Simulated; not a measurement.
Values are calculated unless marked as measured or tabulated.
All-electron atom: Db IV in [Rn] 5f14 6d2. Level of theory: Dirac Kohn-Sham, XLYP, spin-unpolarised, spherical densities, finite nucleus; open shells are shared between the two j in proportion to 2j + 1; Fermi nuclear charge, rms radius 5.96 fm (estimated from 0.836 A^(1/3) + 0.57 fm) (a radial shooting solver on a logarithmic mesh with Libxc functionals).

Normalised radial functions P(r) = r R(r) (large component), r in bohr:

r           6p3/2    6d3/2    6d5/2
0.001975   0.0071   0.0002   0.0001
0.003166   0.0158   0.0006   0.0002
0.005076   0.0341   0.0017   0.0008
0.008138   0.0686   0.0050   0.0029
0.01305    0.1233   0.0144   0.0098
0.02092    0.1804   0.0386   0.0293
0.03353    0.1688   0.0897   0.0746
0.05376   -0.0103   0.1587   0.1432
0.08619   -0.2457   0.1537   0.1556
0.1382    -0.0638  -0.0541  -0.0256
0.2215     0.3531  -0.2387  -0.2285
0.3552    -0.1296   0.0852   0.0423
0.5694    -0.4473   0.3483   0.3438
0.9128     0.5697  -0.2113  -0.1365
1.463      0.9448  -0.7578  -0.7087
2.346      0.3880  -0.6389  -0.6623
3.761      0.0453  -0.2238  -0.2575
6.03       0.0009  -0.0221  -0.0290
9.668      0.0000  -0.0003  -0.0005

6p3/2: eigenvalue -58.590 eV, 4 radial nodes at r = 0.0528, 0.147, 0.330, 0.723 bohr, <r> = 1.47 bohr, 90 % of the charge inside 2.12 bohr. 6d3/2: eigenvalue -28.319 eV, 3 radial nodes at r = 0.126, 0.328, 0.799 bohr, <r> = 2.02 bohr, 90 % of the charge inside 3.02 bohr. 6d5/2: eigenvalue -26.697 eV, 3 radial nodes at r = 0.132, 0.341, 0.833 bohr, <r> = 2.13 bohr, 90 % of the charge inside 3.18 bohr.

The calculation behind this needed 0.22 s (wall time) on one thread (processor not recorded).
